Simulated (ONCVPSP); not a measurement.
**Cutoff test, Hf, ONCV**

| Quantity | Value |
| --- | --- |
| Element | hafnium |
| Generator | ONCVPSP 4.0.1 |
| Type | optimised norm-conserving Vanderbilt (ONCV) |
| Functional | PBE |
| Relativity | scalar-relativistic |
| Frozen core | [Kr] 4d10 4f14 |
| Valence charge | 12 |
| Reference configuration | 5s2 5p6 5d2 6s2 |
| Partial waves | 5s+6s: rc 2.20 bohr, ncon 3, nbas 8, qcut 4.9 1/bohr, 2 projectors; 5p: rc 1.90 bohr, ncon 4, nbas 9, qcut 9 1/bohr, 2 projectors, debl 3 Ha; 5d: rc 2.30 bohr, ncon 3, nbas 8, qcut 5.7 1/bohr, 2 projectors, debl 1.6 Ha |
| Local potential | polynomial inside 1.70 bohr (lpopt 4, dvloc0 0 Ha) |
| Core correction | none |

Task: For each optimised wave give the share of its norm inside rc, the residual kinetic energy above qcut (Ha) and the cutoffs (Ha) for errors of 10, 1, 0.1 and 0.01 mHa per electron.

Result:

| wave | norm inside rc | residual KE | 10 mHa | 1 mHa | 0.1 mHa | 0.01 mHa |
| --- | --- | --- | --- | --- | --- | --- |
| 5s | 0.988 | 1.2e-06 | 4.6 | 6.1 | 7.2 | 8.6 |
| 6s | 0.131 | 1.4e-05 | 3.4 | 5.0 | 9.1 | 14.0 |
| 5p | 0.879 | 4.3e-09 | 10.2 | 20.7 | 26.0 | 30.1 |
| p projector 2 | 0.117 | 2.1e-08 | 8.7 | 21.9 | 27.7 | 32.3 |
| 5d | 0.526 | 1.7e-06 | 8.1 | 10.9 | 13.0 | 14.8 |
| d projector 2 | 0.132 | 8.9e-06 | 9.3 | 12.1 | 14.2 | 16.8 |

The occupied waves need 21 Ha and 26 Ha for 1 and 0.1 mHa. 1 of 4 tests not solved or not reliable.

Run time: the ONCVPSP run behind this took 5.7 s on one thread (processor not recorded).
